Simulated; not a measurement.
C2H3NSi, SMILES `[C-]#[N+][C][SiH3]` (lower triplet) (charge 0, multiplicity 3). This triplet lies 0.57 eV below the relaxed singlet at the level B3LYP/cc-pVTZ // PBE0-D3(BJ)/def2-TZVP.

Cartesian coordinates (Å):
```xyz
7

C      3.0711    -0.5727    -0.1633
N      1.8943    -0.3871     0.0392
C      0.6764    -0.2064     0.3020
Si    -1.0683     0.2107     0.0076
H     -1.7390     0.2803     1.3259
H     -1.6879    -0.8478    -0.8286
H     -1.1466     1.5230    -0.6828
```
Charge 0, spin multiplicity 3.

Frozen-core energies in 6-31g from the program at a geometry from PBE0-D3(BJ)/def2-TZVP; the HF reference has <S^2> = 2.19 and the T1 diagnostic is 0.026.

```json
[
 {"level": "HF", "energy (Ha)": "-420.62153", "difference from CCSDT(Q) (mHa)": "329.51"},
 {"level": "MP2", "energy (Ha)": "-420.89320", "difference from CCSDT(Q) (mHa)": "57.84"},
 {"level": "CCSD", "energy (Ha)": "-420.93747", "difference from CCSDT(Q) (mHa)": "13.57"},
 {"level": "CCSD(T)", "energy (Ha)": "-420.94827", "difference from CCSDT(Q) (mHa)": "2.77"},
 {"level": "CCSDT", "energy (Ha)": "-420.94998", "difference from CCSDT(Q) (mHa)": "1.07"},
 {"level": "CCSDT(Q)", "energy (Ha)": "-420.95104", "difference from CCSDT(Q) (mHa)": "0.00"}
]
```
